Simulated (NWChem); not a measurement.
Species: C₂HCl₂ cation

```xyz
5

Cl     0.2599    -2.0800     0.0000
C     -0.2427    -0.6026     0.0000
C     -0.6789     0.6214     0.0000
Cl     0.3247     1.9804     0.0000
H     -1.7783     0.7561     0.0000
```
Atoms are numbered in this order, from 1.

Results from NWChem. Pople sets run with spherical d functions. The geometry was optimised at PBE0/def2-SVP. GIAO values for the isolated, static molecule; σ is the absolute isotropic shielding, δ = σ(reference) − σ with the isolated reference molecule computed at the same levels (13C: tetramethylsilane, 1H: tetramethylsilane).

```csv
level,σ Cl1 (ppm),δ C2 (ppm),δ C3 (ppm),σ Cl4 (ppm),δ H5 (ppm)
B3LYP/IGLO-III,3.9,463.2,102.3,826.4,10.34
PBE0/pcSseg-2,[?],[?],[?],[?],10.42
B3LYP/6-31G*,86.2,420.4,89.9,859.6,9.73
```

Task: Fill in the missing entries.

Result: 
- PBE0/pcSseg-2, σ Cl1 (ppm): 27.5
- PBE0/pcSseg-2, δ C2 (ppm): 456.7
- PBE0/pcSseg-2, δ C3 (ppm): 100.7
- PBE0/pcSseg-2, σ Cl4 (ppm): 850.2
